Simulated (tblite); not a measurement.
C6H7N2 (doublet state).
SMILES: `Nc1c[c]cc(N)c1`

Computed with GFN2-xTB (tblite): harmonic, unscaled wavenumbers at the GFN2-xTB geometry, gas phase. This tight-binding method is rough: wavenumbers can miss measured ones by several per cent, in bad cases by 10 to 20. Open shells enter through the occupations alone, without spin polarisation, and single modes of such species can be off by tens of per cent.

Harmonic wavenumbers (cm⁻¹): 191.5, 204.4, 295.8, 313.5, 317.5, 427.4, 441.8, 476.2, 493.7, 523.2, 574.5, 613.6, 628.8, 729.7, 764.4, 795.6, 818.5, 964.7, 989.3, 1028.7, 1068.3, 1108.7, 1181.2, 1228.2, 1306.7, 1329.0, 1445.8, 1477.9, 1510.1, 1514.9, 1520.7, 1624.3, 3059.1, 3071.1, 3073.1, 3445.1, 3446.6, 3498.0, 3499.1.

A = 4066, B = 1834, C = 1266 MHz; mass 107.061 u (most abundant isotopes); point group C2, symmetry number 2; spin multiplicity 2.

Question: What is the zero-point energy?

Answer: Half the sum of the wavenumbers: 25500 cm⁻¹ = 72.91 kcal/mol.

Question: Give the ideal-gas entropy at 298.15 K and 1 bar in the rigid-rotor, harmonic-oscillator model (classical rotation).

Answer: Translation 39.95, rotation 26.55, vibration 14.96, spin (R ln 2) 1.38: S = 82.8 cal/(mol K).

Question: And Cp and H(298.15 K) − H(0)?

Answer: Cp = 31.83 cal/(mol K), of which vibrations give 23.89 (their classical limit is 39 R = 77.5); H(298.15 K) − H(0) = 5.29 kcal/mol without the zero-point energy, 2.92 from vibrations.

Question: What must be added to the electronic energy to get the Gibbs energy at 298.15 K and 1 bar?

Answer: ZPE + [H(298.15 K) − H(0)] − T·S = 72.91 + 5.29 − 24.70 = 53.50 kcal/mol.

Question: How do the functions run with temperature in this model?

Answer: 
| T (K) | S (cal/(mol K)) | Cp (cal/(mol K)) | H − H(0) (kcal/mol) | G − H(0) (kcal/mol) | ln q(vib) |
| --- | --- | --- | --- | --- | --- |
| 150 | 66.5 | 17.1 | 1.63 | -8.33 | 0.55 |
| 250 | 77.6 | 27.3 | 3.86 | -15.54 | 1.84 |
| 400 | 93.4 | 40.3 | 8.97 | -28.39 | 4.38 |
| 600 | 112.2 | 52.2 | 18.32 | -48.99 | 8.14 |
| 900 | 135.6 | 62.9 | 35.74 | -86.28 | 13.67 |

q(vib) and H(0) count from the zero-point level.

Question: Which modes carry the vibrational entropy at 298.15 K?

Answer: 191.5 cm⁻¹: 2.21; 204.4 cm⁻¹: 2.09; 295.8 cm⁻¹: 1.44; 313.5 cm⁻¹: 1.34; 317.5 cm⁻¹: 1.32; 427.4 cm⁻¹: 0.87 cal/(mol K); the other 33 give 5.68 together.

Hindered rotation and anharmonicity are outside this model.

Time: 0.4 s of wall time. Hardware: one thread of an Arm Neoverse V1, no GPU, shared host with 32 logical CPUs at a one-minute load of 5.6. This covers the Hessian and the dipole derivatives.

Shape of the structure used: `[NH2:1][c:2]1[cH:3][c:4][cH:5][c:6]([NH2:7])[cH:8]1`: H–N1–C2–C3 21°, H–N1–C2–C3 158°, H–N7–C6–C5 158°, H–N7–C6–C5 22°.
